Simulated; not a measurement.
Species: the palladium ion Pd4+. Configuration: [Ar] 3d10 4s2 4p5.5 4d6 4f0.5 (fractional occupations, a model configuration).

Calculated with a radial shooting solver on a logarithmic mesh with Libxc functionals: Dirac Kohn-Sham, PBE, spin-unpolarised, spherical densities, point nucleus; open shells fill j = l - 1/2 first.

Energy parts (hartree):
part                        energy
total                  -5041.15940
kinetic                 5266.15335
electron-nucleus      -12123.29216
Hartree                 1957.94469
exchange-correlation    -141.96527

Orbitals (lengths in bohr, moments of r in powers of bohr):
| orbital | occ. | eigenvalue (hartree) | <r^2> | <r> |
|---|---|---|---|---|
| 1s1/2 | 2 | -890.0130 | 0.001371 | 0.03185 |
| 2s1/2 | 2 | -131.9737 | 0.02250 | 0.1380 |
| 2p1/2 | 2 | -122.5863 | 0.01685 | 0.1171 |
| 2p3/2 | 4 | -116.7281 | 0.01818 | 0.1221 |
| 3s1/2 | 2 | -25.74459 | 0.1644 | 0.3789 |
| 3p1/2 | 2 | -22.04066 | 0.1601 | 0.3710 |
| 3p3/2 | 4 | -21.01837 | 0.1693 | 0.3818 |
| 3d3/2 | 4 | -14.46456 | 0.1506 | 0.3552 |
| 3d5/2 | 6 | -14.26056 | 0.1534 | 0.3587 |
| 4s1/2 | 2 | -5.40624 | 0.9740 | 0.9285 |
| 4p1/2 | 2 | -4.23564 | 1.113 | 0.9882 |
| 4p3/2 | 3.5 | -4.06066 | 1.173 | 1.015 |
| 4d3/2 | 4 | -2.24036 | 1.745 | 1.223 |
| 4d5/2 | 2 | -2.21644 | 1.775 | 1.234 |
| 4f5/2 | 0.5 | -0.73018 | 8.746 | 2.710 |
| 4f7/2 | 0 | -0.72981 | 8.764 | 2.713 |

The highest occupied level is 4f5/2 at -19.869 eV. Summed over all electrons, <r^2> = 26.19 bohr^2, which gives a Langevin (diamagnetic) susceptibility term of -20.7 x 10^-6 cm^3/mol.

The calculation behind this took 0.15 s (wall time) on one thread (processor not recorded).
